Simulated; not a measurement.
Question: The berkelium ion Bk10+ is in [Hg] 5f2 6p5. Method: scalar-relativistic Kohn-Sham, LDA (Slater exchange, Perdew-Wang correlation), spin-polarised, spherical densities, finite nucleus; Fermi nuclear charge, rms radius of each element as measured or else 0.836 A^(1/3) + 0.57 fm; computed with a radial shooting solver on a logarithmic mesh with Libxc functionals. Open shells are filled with parallel spins first. One electron is removed from 5f, 5d, 6p, 6s in turn, with full relaxation. Which removal costs least, and what does each cost?

Answer: 6p 168.11 eV; 5f 173.03 eV; 6s 210.30 eV; 5d 300.77 eV. The 6p electron leaves first.

Run times: 5 timed runs behind this took 0.25 to 0.28 s of wall time each (median 0.26 s), on one thread (processor not recorded).
